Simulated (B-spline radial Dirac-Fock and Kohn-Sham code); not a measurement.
The Se-like isoelectronic sequence (34 electrons), Z = 99 to 110

Method: Dirac-Fock energy differences between relaxed states, corrected for Breit and QED terms. Computed with a B-spline atomic structure program. Binding energies in eV, tabulated ground configurations ([Ar] 3d10 4s2 4p4 throughout). Correlation and solid-state effects are left out.

```tsv
ion	2p1/2	3s	3p1/2	4s	outermost level	NIST ionisation energy
Es⁶⁵⁺	29996.8	10906.5	10503.2	5269.3	4778.3 (4p)	4620 ± 30
Fm⁶⁶⁺	30883.1	11236.8	10826.4	5431.9	4919.5 (4p)	4760 ± 40
Md⁶⁷⁺	31791.5	11574.6	11157.1	5597.9	5063.1 (4p)	4890 ± 40
No⁶⁸⁺	32722.9	11920.0	11495.3	5767.3	5209.1 (4p)	5030 ± 50
Lr⁶⁹⁺	?	?	?	?	?	?
Rf⁷⁰⁺	34657.5	12634.2	12195.5	6116.7	5508.8 (4p)	5300 ± 60
Db⁷¹⁺	35662.8	13003.7	12558.1	6296.9	5662.4 (4p)	5450 ± 60
Sg⁷²⁺	36694.7	13381.8	12929.2	6481.0	5818.6 (4p)	5590 ± 70
Bh⁷³⁺	37754.4	13768.6	13309.3	6668.9	5977.5 (4p)	5740 ± 90
Hs⁷⁴⁺	38843.0	14164.6	13698.7	6860.8	6139.1 (4p)	5880 ± 90
Mt⁷⁵⁺	39961.4	14569.3	14097.5	7056.7	6303.4 (4p)	6030 ± 100
Ds⁷⁶⁺	41111.4	14983.8	14506.3	7256.7	6470.5 (4p)	6190 ± 110
```

Q: Fill in the row of Lr⁶⁹⁺.

A: 2p1/2 33677.8, 3s 12273.0, 3p1/2 11841.4, 4s 5940.1, outermost 5357.7 (4p), NIST 5160 ± 50 eV.

NIST's values are for the lowest levels; a dash marks a value that is missing or belongs to another shell. Their kind here: theoretical. Where a p, d or f shell is open in either ion the computed value averages over both j values and all terms, while the table refers to the lowest levels; that difference holds spin-orbit splitting (largest in heavy or highly charged ions), term energies where several electrons share open shells, and correlation, and it can reach 10 % or more.
